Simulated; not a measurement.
Values are calculated unless marked as measured or tabulated.
Es41+, configuration [Kr] 4d10 4f12. Level of theory: non-relativistic Kohn-Sham, LDA (Slater exchange, Perdew-Wang correlation), spin-unpolarised, spherical densities, point nucleus; relativity is left out, which matters for an element this heavy (a radial shooting solver on a logarithmic mesh with Libxc functionals).

X-ray form factor f0, the Fourier transform of the density (f0(0) = 58):

sin(theta)/lambda (1/angstrom)  f0 (electrons)
0.05                                    57.933
0.1                                     57.734
0.15                                    57.404
0.2                                     56.947
0.25                                    56.367
0.3                                     55.668
0.4                                     53.946
0.5                                     51.842
0.6                                     49.429
0.8                                     43.996
1                                       38.276
1.25                                    31.530
1.5                                     25.851
2                                       18.326

Run time: the calculation behind this took 0.08 s (wall time) on one thread (processor not recorded).
